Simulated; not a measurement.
Values are calculated unless marked as measured or tabulated.
Initial-state core-level shifts of the americium ion Am+ when its valence configuration changes from [Rn] 5f7 7s1. Level of theory: Dirac Kohn-Sham, PBE, spin-unpolarised, spherical densities, point nucleus; open shells fill j = l - 1/2 first (a radial shooting solver on a logarithmic mesh with Libxc functionals). Shifts are changes of the shell-averaged eigenvalues in eV (positive: less bound).

valence	4d	5s	5p	5d
5f7.5 7s0.5	+2.554	+2.560	+2.538	+2.480
5f7 6d1	+1.103	+1.111	+1.122	+1.152
5f8	+4.657	+4.678	+4.642	+4.544
5f6 6d1 7p1	-5.619	-5.589	-5.507	-5.309
5f7.5 6d0.5	+3.008	+3.019	+3.002	+2.960
5f6 7s1 7p1	-7.119	-7.089	-7.015	-6.842
5f6 7s2	-6.099	-6.069	-5.995	-5.821
5f6.5 7s1.5	-2.908	-2.901	-2.869	-2.791
5f7 7p1	-1.021	-1.023	-1.025	-1.031

Run times: 10 timed runs behind this needed 0.29 to 0.34 s of wall time each (median 0.33 s), on one thread (processor not recorded).
